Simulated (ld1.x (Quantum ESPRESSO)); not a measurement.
Values are calculated unless marked as measured or tabulated.
Hardness and transferability of assorted potentials

Generated with ld1.x 7.5 (TM, RRKJ, ultrasoft, PAW), atompaw 4.2 or ONCVPSP 4.0.1. The cutoff is in Ry: for ld1.x and atompaw files where the sum of valence levels is converged to 10 mRy in a Bessel basis, for ONCV files where the hardest occupied wave has 1 mHa per electron of residual kinetic energy. The error is the largest all-electron minus pseudo excitation energy over each file’s own four to seven test configurations (ionisations up to +4, promotions, holes and added fractions of an electron), all of which were solved. The labels leave out finer settings (local radius, basis sizes, second energies), which also bear on the numbers. Spin-polarised tests are not counted. The rows are a selection from randomly drawn settings: files with unsolved tests, undetermined cutoffs or missed reference levels are left out.

A true bound ghost makes a file unfit for plane-wave use even where its test errors are small: the radial tests pick states by their node count and pass the ghost by.

| element | potential | cutoff (Ry) | largest error (meV) | bound ghosts |
| --- | --- | --- | --- | --- |
| Al | RRKJ, PBE, fully relativistic, rc 1.50/1.95/2.00 (spd), local s, core correction no, reference 3s1.75 3p1.25 | 25 | +18 | none |
| Si | ultrasoft, PBE, scalar-relativistic, rc 0.95/0.85 (sp), local smoothed, core correction no, reference 2s2 2p6 3s2 3p2 | 160 | -337 | none |
| Xe | TM semilocal, PBEsol, scalar-relativistic, rc 1.55/1.85/1.35 (spd), local p, core correction yes, reference 4d10 5s2 5p5 | 110 | -368 | none |
| Re | TM, PBE, fully relativistic, rc 2.30/1.55/2.65 (spd), local smoothed, core correction no, reference 5p6 5d5 6s2 6p0 | 55 | -329 | s |
| Pt | TM, revPBE, scalar-relativistic, rc 1.60/1.80/1.72 (spd), local smoothed, core correction no, reference 5s2 5p6 5d10 6s0 6p0 | 55 | +835 | none |
| Rn | TM, PW91, scalar-relativistic, rc 1.55/1.80/1.70 (spd), local s, core correction yes, reference 6s2 6p6 | 50 | -196 | d |

(1) Fill in the row for C: RRKJ, PBE, scalar-relativistic, rc 0.90/3.20/3.30 (spd), local p, core correction no, reference 2s1.75 2p2.25.

Results:

(1) cutoff 40 Ry, largest error +1483 meV, bound ghosts: none.

Cost: 7 timed runs behind this took 0.69 to 2.4 s of wall time each (median 1.2 s), on one thread (processor not recorded).
